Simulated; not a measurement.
Reaction (ligand exchange at the Si–C bond): `Cl[SiH2]/C=C\[Si](Cl)(Cl)Cl` + HI → `Cl[Si](Cl)(Cl)I` + `C=C[SiH2]Cl`

Isolated molecules relaxed with PBE0-D4/def2-TZVP; ΔE leaves out vibrations. CCSD(T)/CBS adds triple-zeta CCSD(T) − MP2 to the extrapolated MP2 energy (def2 sets, frozen cores). Functionals use def2-TZVPP. Elements past krypton have def2 core potentials. For I outer-core shells are correlated without core-valence functions, which leaves a few kJ/mol of doubt a bond. Each species was taken in one conformer, which may not be the lowest.

```json
{"level": "CAM-B3LYP-D4", "ΔE (kJ/mol)": "-67.0"}
{"level": "CCSD(T)/def2-SVP", "ΔE (kJ/mol)": "-56.5"}
```

Problem. What does CCSD(T)/CBS give? (An estimate is asked.)

Solution. The calculation gave: -77.3 kJ/mol. The listed levels differ from it by 10.3, 20.8 kJ/mol.

Largest T1 diagnostic among the species: 0.010.

The D4 term adds +10.8 kJ/mol with B3LYP and +7.1 kJ/mol with PBE0; it sums over pairs of atoms, weighted by their polarisabilities, and B3LYP, whose exchange is more repulsive, gets the larger term. At CCSD(T), def2-SVP lies +20.7 kJ/mol from the extrapolated value and def2-TZVPP +10.6 kJ/mol. In def2-TZVPP, CCSD(T) changes the Hartree–Fock value by +17.3 kJ/mol (the triples alone add +1.8 kJ/mol) and MP2 changes it by +7.8 kJ/mol.

B3LYP here is the variant with VWN-RPA as its local correlation; programs differ in this.

CCSD(T)/CBS has its own doubt, a few kJ/mol and more with outer-core shells, so smaller differences from it don't rank the levels.

Wall times of runs on species here (2 to 12 atoms): CCSD(T)/def2-SVP single point (4 runs), 0.35 to 3.5 s each on 2 to 4 threads, plus one NVIDIA H100 GPU for one of the runs; PBE0-D4/def2-TZVP vibrational analysis (3 runs), 3.6 s to 2.8 min each on 2 to 4 threads. The processor was AMD EPYC 9R45 (where recorded). Some hosts and some GPUs were shared with other jobs. The program was a development build.
